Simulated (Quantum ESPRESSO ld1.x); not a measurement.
The numbers below are computed, except where a source is named.
Rn3+, configuration [Hg] 6p3. Code: ld1.x of Quantum ESPRESSO 7.5. Model: scalar-relativistic Kohn-Sham, LDA (Slater exchange, Perdew-Zunger correlation), spin-polarised, spherical densities, point nucleus; open shells are filled with parallel spins first.

Normalised radial functions P(r) = r R(r), r in bohr:

r	5f up
0.0005836	0.0000
0.0008036	0.0000
0.001107	0.0000
0.001524	0.0000
0.002116	0.0000
0.002914	0.0000
0.004012	0.0000
0.005526	0.0000
0.00761	0.0000
0.01048	0.0000
0.01443	0.0002
0.01987	0.0005
0.02759	0.0015
0.03799	0.0044
0.05232	0.0118
0.07205	0.0290
0.09923	0.0638
0.1366	0.1215
0.1882	0.1917
0.2592	0.2347
0.3597	0.1904
0.4954	0.0319
0.6823	-0.2035
0.9396	-0.4316
1.294	-0.5840
1.782	-0.6407
2.454	-0.5899
3.379	-0.4261
4.691	-0.2101
6.46	-0.0637
8.896	-0.0099
12.25	-0.0006

5f up (empty): eigenvalue -15.565 eV, 1 radial node at r = 0.520 bohr, <r> = 2.38 bohr, 90 % of the charge inside 3.82 bohr.

Time and hardware: the run behind this took 1.9 s (wall time) on one thread (processor not recorded).
